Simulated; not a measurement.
Valence configurations of Pu IV (all share [Rn]). Calculated with a radial shooting solver on a logarithmic mesh with Libxc functionals: scalar-relativistic Kohn-Sham, PBE, spin-polarised, spherical densities, finite nucleus; open shells are filled with parallel spins first (spin-orbit coupling, left out, can overturn this in heavy ions); Fermi nuclear charge, rms radius 5.8948 fm. Energies are relative to 5f5; eigenvalues in eV for spin up.

valence      E (eV)  moment (Bohr magnetons)    e(5f)    e(6d)    e(7p)    e(7s)
5f5           0.000                        5  -29.504        -        -        -
5f4 7s1       8.450                        5  -35.215        -        -  -24.998
5f3 7s2      21.766                        3  -41.200        -        -  -26.428
5f3 7p2      35.190                        5  -43.735        -  -21.169        -
5f3 7s1 7p1  27.964                        5  -42.489        -  -20.473  -27.754
5f2 6d1 7p2  49.477                        5  -47.923  -32.480  -21.642        -
5f2 7p3      60.584                        5  -51.152        -  -23.004        -
5f4.5 7p0.5   6.992                        5  -32.966        -  -17.863        -
5f4 6d1       7.390                        5  -33.322  -24.897        -        -
5f4 7p1      15.160                        5  -36.502        -  -19.042        -

NIST lists [Rn] 5f5 as the ground configuration; this level of theory agrees among the configurations tried. The energies are those of spherical high-spin densities, not of single terms.

Time and hardware: 10 timed runs behind this needed 0.41 to 0.45 s of wall time each (median 0.44 s), on one thread (processor not recorded).
